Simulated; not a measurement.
Molecule: SnS, net charge 0, singlet state. SMILES: [S]=[Sn]
Geometry from a B3LYP-D3(BJ)/def2-TZVP optimisation:
```xyz
2

Sn     0.0000     0.0000    -0.5388
S      0.0000     0.0000     1.6838
```
Charge 0, spin multiplicity 1.

Wanted: vertical triplet-singlet gap, E(triplet) - E(singlet), in eV. Conventions: LANL2DZ with its own core potentials from Na on; each state is the SCF solution reached for its charge and spin; open shells spin-unrestricted; six Cartesian d functions in 6-31G* and its kin unless marked 5d; def2 sets with scalar-relativistic core potentials past Kr; no spin-orbit coupling. Ab initio and DFT rows: single points at B3LYP-D3(BJ) geometries. Levels can end on unlike triplets.

```json
[
 {"species": "charge 0, triplet", "coefficient": "+1", "E at B3LYP/6-31G* with LANL2DZ past Ar, Eh": "-401.49812", "E at PBE0/def2-TZVPD, Eh": "-612.32137"},
 {"species": "charge 0, singlet", "coefficient": "-1", "E at B3LYP/6-31G* with LANL2DZ past Ar, Eh": "-401.59775", "E at PBE0/def2-TZVPD, Eh": "-612.41611"}
]
```

 1 Eh = 27.2114 eV.

**Question.** Compute it at each level from the table.

**Answer.** 
- B3LYP/6-31G* with LANL2DZ past Ar: the sum of coefficient times E is 0.09963 Eh, or 2.711 eV. Result: 2.71 eV.
- PBE0/def2-TZVPD: the sum of coefficient times E is 0.09474 Eh, or 2.578 eV. Result: 2.58 eV.
